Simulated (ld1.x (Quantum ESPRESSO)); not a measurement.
## Building the PAW potential for U (LDA (PZ), non-relativistic).

ld1.x (Quantum ESPRESSO) 7.5 input, shortened:

```
&input
   title='U', zed=92., rel=0, dft='PZ', iswitch=3,
   config='[Rn] 5f3 6d1 7s1.5 7p0'
 /
 &inputp
   pseudotype=3, lpaw=.true., tm=.true., lloc=-1, rcloc=1.45,
   nlcc=.true., new_core_ps=.true., rcore=1.50,
   which_augfun='BG', rmatch_augfun=1.05
 /
8
6S  1  0   2.00   0.00  2.15  2.45  0.0
7S  2  0   1.50   0.00  2.15  2.45  0.0
6P  2  1   6.00   0.00  2.60  3.55  0.0
7P  3  1   0.00   0.00  2.60  3.55  0.0
6D  3  2   1.00   0.00  2.65  3.20  0.0
6D  3  2   0.00   0.85  2.65  3.20  0.0
5F  4  3   3.00   0.00  1.40  1.50  0.0
5F  4  3   0.00   0.95  1.40  1.50  0.0
 &test
   configts(1)='5f3 6s2 6p6 6d1 7s1.5 7p0'
 /
```

All-electron outer shells of the reference configuration (LDA (PZ), non-relativistic, ld1.x):

| shell | level (eV) | outermost node (bohr) | outermost maximum (bohr) |
| --- | --- | --- | --- |
| 5p | -193.67 | 0.43 | 0.74 |
| 5d | -107.90 | 0.43 | 0.80 |
| 6s | -38.76 | 0.88 | 1.53 |
| 6p | -25.06 | 0.93 | 1.70 |
| 5f | -12.66 | 0.43 | 1.00 |
| 6d | -6.45 | 1.06 | 2.29 |
| 7s | -5.78 | 2.00 | 3.92 |
| 7p | -3.42 | 2.29 | 4.79 |

Results:

- Largest excitation error: -713 meV (all-electron minus pseudo) for 5f2 6s2 6p6 6d1 7s2 7p0, out of 7 test configurations
- Lowest eigenvalue of the overlap operator: -0.71 (p channel); it is negative, so in a basis up to 400 Ry S is not positive definite and the file is unfit for use

The ghost test of this file was not conclusive. Its overlap operator is not positive definite in a basis up to 400 Ry (lowest eigenvalue s -0.04, p -0.71, d -0.12), so the file is unfit for use: the generalised eigenproblem breaks down once the basis is large enough, and its test numbers describe a broken file.

Generation and tests took about 3.8 s on one core of a shared server CPU.
